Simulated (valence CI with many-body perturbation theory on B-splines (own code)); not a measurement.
**Questions on Ds⁶⁰⁺**

Level of theory: valence CI with perturbative core correlation (CI+MBPT): four valence electrons over a frozen Dirac-Fock core [Kr] 4d10, radial functions for each j: 7 s, 7 p, 7 d, 7 f, 4 g, 2 h, with the one-electron correlation potential Σ1, the two-electron term Σ2, the three-electron term Σ3, Breit, model QED; selected CI, second order for the rest, scaled by the run's own slope (own B-spline code, finite nucleus).

The last digits are not significant, and no measured levels were compared; by estimate large intervals hold to a few tenths of a per cent, small ones and those within an open d or f shell to about a per cent. The list stops below the first excitations out of the core. The start configuration was taken from a lighter ion of the sequence.

Levels are named by their leading jj configuration (3d3/2^4 stands for four electrons in 3d with j = 3/2), which in mixed levels can hold well under half, so a name can repeat and another be missing.

Rates and lifetimes use the calculated energies. Strong lines usually hold to 10 to 20 %, long lifetimes can be off by a factor of two.

(1) What is the ground level?

(2) What is the ionisation energy?

(3) How well does LS coupling describe the low levels?

(4) Name the longest-lived excited levels whose lifetime is computed, and their main decay.

Results:

(1) (4f5/2^4) J=4, composition 41 % 4f4 3H + 33 % 4f4 5I + 11 % 4f4 1G, g = 0.794.

(2) 3810.3 eV.

(3) Among the lowest 20 levels the leading LS term, summed over configurations, holds 39 % on average. For single configurations the figures are 39 % in LS and 97 % in jj coupling. Terms mix most in the J = 4 level at 488530 cm⁻¹, where the leading one holds 24 %.

(4) (4f5/2^4) J=2 at 57531 cm⁻¹ lives 23.4 s, mostly by E2 to (4f5/2^4) J=4; (4f5/2^3 4f7/2) J=8 at 347030 cm⁻¹ lives 1.79 s, mostly by M1 to (4f5/2^3 4f7/2) J=7; (4f5/2^3 4f7/2) J=7 at 342690 cm⁻¹ lives 307 ms, mostly by M1 to (4f5/2^3 4f7/2) J=6.

Time and hardware: the calculation behind this took 2.1 min (wall time) on one thread of Intel Xeon at 2.3 GHz. The host was shared, so the time is rough.
